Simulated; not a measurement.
Np3+, configuration [Xe] 4f14 5d10 5f4 6s1 6p6 7p1 (not the ground configuration). Calculated with a radial shooting solver on a logarithmic mesh with Libxc functionals: scalar-relativistic Kohn-Sham, LDA (Slater exchange, Perdew-Wang correlation), spin-unpolarised, spherical densities, finite nucleus; Fermi nuclear charge, rms radius 5.7436 fm. Some entries of the table are withheld. Estimate them.

orbital,occ.,eigenvalue (eV),r(max) (bohr)
1s,2,-118968.5,0.007980
2s,2,-22366.74,(1)
2p,6,(2),0.04072
3s,2,-5691.381,0.1347
3p,6,-4631.302,0.1376
3d,10,-3721.959,0.1125
4s,2,-1482.550,0.2996
4p,6,-1136.127,(3)
4d,10,-791.4771,0.3236
4f,14,-427.8229,0.2801
5s,2,(4),0.6202
5p,6,-247.7895,(5)
5d,10,-135.0452,0.7786
6s,1,-79.3441,1.309
6p,6,-52.2282,1.550
5f,4,-33.6706,1.009
6d,0,-26.5219,2.075
7s,0,-25.1999,2.904
7p,1,-18.6200,3.586
6f,0,-10.9981,4.092

Answer. 
(1) 2s r(max) (bohr): 0.04755
(2) 2p eigenvalue (eV): -18539.69
(3) 4p r(max) (bohr): 0.3206
(4) 5s eigenvalue (eV): -356.0155
(5) 5p r(max) (bohr): 0.6896

Timing: the run behind this took 0.25 s of wall time on one thread of Arm Neoverse N1. The host was shared with other jobs, which can slow a run.
